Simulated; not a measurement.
Reaction (substitution at a C–Cl bond): `[CH3][Al]([OH])[C](=N)Cl` + NH₃ → `[CH3][Al]([OH])[C](=N)N` + HCl

Program: an electronic-structure code. Geometries: PBE0-D4/def2-TZVP. ΔE: electronic, gas phase. CCSD(T)/CBS is the MP2 limit (def2-TZVPP, def2-QZVPP) plus CCSD(T) − MP2 in def2-TZVPP, frozen cores. This one scheme is used for every species. Functionals use def2-TZVPP. B3LYP here is the variant with VWN-RPA as its local correlation; programs differ in this. HSE06 is defined as in plane-wave codes. Each species was taken in one conformer, which may not be the lowest.

| level | ΔE (kcal/mol) | difference from CCSD(T)/CBS |
| --- | --- | --- |
| LDA (SPW92) | -6.9 | -4.9 |
| PBE-D4 | -2.6 | -0.6 |
| revPBE-D4 | -1.9 | 0.1 |
| BLYP-D4 | -1.3 | 0.7 |
| r2SCAN-D4 | -2.4 | -0.4 |
| B97M-V | -1.8 | 0.2 |
| PBE0-D4 | -3.8 | -1.8 |
| r2SCANh-D4 | -2.9 | -0.9 |
| r2SCAN0-D4 | -3.6 | -1.6 |
| HSE06-D4 | -3.7 | -1.7 |
| BHLYP-D4 | -3.8 | -1.8 |
| CAM-B3LYP-D4 | -4.5 | -2.5 |
| ωB97X-V | -3.9 | -1.9 |
| ωB97M-V | -3.2 | -1.2 |
| B2PLYP | -2.5 | -0.5 |
| PBE-QIDH | -3.9 | -1.9 |
| PBE | -2.6 | -0.6 |
| revPBE | -1.3 | 0.7 |
| r2SCAN | -2.4 | -0.4 |
| PBE0 | -3.9 | -1.9 |
| B3LYP | -2.7 | -0.7 |
| r2SCANh | -2.9 | -0.9 |
| r2SCAN0 | -3.6 | -1.6 |
| HSE06 | -3.8 | -1.8 |
| BHLYP | -4.1 | -2.1 |
| CAM-B3LYP | -4.6 | -2.6 |
| LC-ωPBE | -5.8 | -3.8 |
| RPA@PBE/def2-TZVPP | -1.6 | 0.4 |
| HF/def2-SVP | -5.6 | -3.6 |
| MP2/def2-SVP | -4.2 | -2.2 |
| CCSD/def2-SVP | -4.1 | -2.1 |
| CCSD(T)/def2-SVP | -3.7 | -1.7 |
| HF/def2-TZVPP | -4.0 | -2.0 |
| MP2/def2-TZVPP | -2.3 | -0.3 |
| CCSD/def2-TZVPP | -2.7 | -0.7 |
| CCSD(T)/def2-TZVPP | -2.1 | -0.1 |
| HF/def2-QZVPP | -4.2 | -2.2 |
| MP2/def2-QZVPP | -2.3 | -0.3 |
| HF/CBS(def2) | -4.2 | -2.2 |
| MP2/CBS(def2) | -2.2 | -0.2 |
| CCSD(T)/CBS | -2.0 | 0 |

(1) What do rigid-rotor, harmonic-oscillator terms from PBE0-D4/def2-TZVP frequencies (298.15 K, 1 bar) make of the CCSD(T)/CBS value? (Best estimate.)

Largest T1 diagnostic among the species: 0.014.

Answers

(1) The program gave: ΔZPE = -0.8 kcal/mol, ΔH = -2.9 kcal/mol, ΔS = -9 J/(mol·K), ΔG = -2.3 kcal/mol. Modes under 50 cm⁻¹ make the entropy rough.

From PBE to PBE0 (25 % exact exchange), in def2-TZVPP and without D4, ΔE moves by −1.3 kcal/mol. At CCSD(T), def2-SVP lies −1.7 kcal/mol from the extrapolated value and def2-TZVPP −0.1 kcal/mol.

CCSD(T)/CBS has its own doubt, a few kJ/mol and more with outer-core shells, so smaller differences from it don't rank the levels.

Wall-clock times of runs on species here (2 to 13 atoms): revPBE-D4/def2-TZVPP single point (4 runs), 0.2 to 2.8 s each; BHLYP-D4/def2-TZVPP single point (4 runs), 0.25 to 4.6 s each; B3LYP-D4/def2-TZVPP single point (4 runs), 0.25 to 7 s each; CCSD(T)/def2-SVP single point (4 runs), 0.1 to 12 s each; wB97M-V/def2-TZVPP single point (4 runs), 0.8 to 16 s each; CCSD(T)/def2-TZVPP single point (4 runs), 0.25 s to 17 min each. They ran on 2 to 4 threads of various AMD EPYC and Arm Neoverse processors (where recorded). Some hosts were shared, so the times are rough. The program was a development build.
